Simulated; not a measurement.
Q: Species: Es II. Configuration: [Rn] 5f11 7s1. All-electron calculation, Dirac Kohn-Sham, BLYP, spin-unpolarised, spherical densities, finite nucleus; open shells are shared between the two j in proportion to 2j + 1; Fermi nuclear charge, rms radius 5.85 fm (estimated from 0.836 A^(1/3) + 0.57 fm). Program: a radial shooting solver on a logarithmic mesh with Libxc functionals. Some entries of the table are withheld. Estimate them.

| orbital | occ. | eigenvalue (eV) | <r^2> (bohr^2) | <1/r> (bohr^-1) |
|---|---|---|---|---|
| 1s1/2 | 2 | -138604.2 | 0.0002116 | 140.6 |
| 2s1/2 | 2 | -26641.38 | (1) | 36.19 |
| 2p1/2 | 2 | (2) | 0.002077 | (3) |
| 2p3/2 | 4 | (4) | 0.003233 | (5) |
| 3s1/2 | 2 | -6882.855 | 0.01996 | 13.04 |
| 3p1/2 | 2 | -6487.318 | 0.01776 | 12.97 |
| 3p3/2 | 4 | -5184.096 | 0.02379 | 9.941 |
| 3d3/2 | 4 | -4558.820 | 0.01768 | 9.845 |
| 3d5/2 | 6 | -4306.437 | 0.01926 | 9.284 |
| 4s1/2 | 2 | -1829.457 | 0.09118 | 5.598 |
| 4p1/2 | 2 | -1645.308 | 0.08997 | 5.494 |
| 4p3/2 | 4 | -1293.165 | 0.1158 | 4.455 |
| 4d3/2 | 4 | -1001.380 | 0.1130 | 4.282 |
| 4d5/2 | 6 | -938.5097 | 0.1209 | 4.084 |
| 4f5/2 | 6 | -553.9800 | 0.1101 | 3.843 |
| 4f7/2 | 8 | -536.6314 | 0.1137 | 3.769 |
| 5s1/2 | 2 | -422.7216 | 0.3745 | 2.537 |
| 5p1/2 | 2 | -346.9589 | 0.3995 | 2.427 |
| 5p3/2 | 4 | -256.4965 | 0.5153 | 2.029 |
| 5d3/2 | 4 | -145.3765 | 0.6266 | 1.809 |
| 5d5/2 | 6 | -131.9658 | 0.6748 | 1.730 |
| 6s1/2 | 2 | -64.1679 | 1.836 | 1.052 |
| 6p1/2 | 2 | (6) | 2.309 | 0.9300 |
| 6p3/2 | 4 | (7) | 3.330 | 0.7524 |
| 5f5/2 | 4.71429 | (8) | 1.610 | 1.192 |
| 5f7/2 | 6.28571 | (9) | 1.771 | 1.149 |
| 7s1/2 | 1 | -9.5238 | 14.05 | 0.3535 |

A: 
(1) 2s1/2 <r^2> (bohr^2): 0.003075
(2) 2p1/2 eigenvalue (eV): -25795.60
(3) 2p1/2 <1/r> (bohr^-1): 36.24
(4) 2p3/2 eigenvalue (eV): -20245.37
(5) 2p3/2 <1/r> (bohr^-1): 24.83
(6) 6p1/2 eigenvalue (eV): -41.8072
(7) 6p3/2 eigenvalue (eV): -28.0564
(8) 5f5/2 eigenvalue (eV): -11.9302
(9) 5f7/2 eigenvalue (eV): -10.1449

Time and hardware: the calculation behind this took 0.18 s of wall time on one thread (processor not recorded).
